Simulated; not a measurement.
Effect of the nuclear size on neutral roentgenium, [Rn] 5f14 6d10 7s1. Method: Dirac Kohn-Sham, exchange-only LDA, spin-unpolarised, spherical densities, finite nucleus; Fermi nuclear charge, rms radius 6.05 fm; computed with a radial shooting solver on a logarithmic mesh with Libxc functionals. The rms radius is varied about that value; shifts are against it.

rms radius (fm)  total energy shift (eV)  density at nucleus (e/bohr^3)  1s1/2 shift (meV)  2s1/2 shift (meV)  6s1/2 shift (meV)  6p1/2 shift (meV)  7s1/2 shift (meV)  6d5/2 shift (meV)  7p1/2 (empty) shift (meV)
4.9568                              -824                      3.813e+07            -295000             -62100               -308              -43.9              -31.6               5.67                      -1.09
5.6588                              -298                      3.383e+07            -107000             -22400               -111              -15.9              -11.4               2.05                     -0.397
6.0522                                 0                      3.183e+07              0.000              0.000              0.000              0.000              0.000              0.000                      0.000
6.6514                               457                      2.922e+07             164000              34400                171               24.6               17.5              -3.15                      0.614
7.1779                               863                      2.727e+07             309000              64900                322               46.5               32.9              -5.94                       1.16

Slopes of the eigenvalues against <r^2> in GHz/fm^2, as finite differences over the two radii next to the reference (eigenvalue slopes, not the field-shift constants of lines): 1s1/2 5350000, 2s1/2 1130000, 6s1/2 5580, 6p1/2 802, 7s1/2 571, 6d5/2 -103, 7p1/2 (empty) 20.0.

Cost: 5 timed runs behind this needed 0.24 s of wall time each, on one thread (processor not recorded).
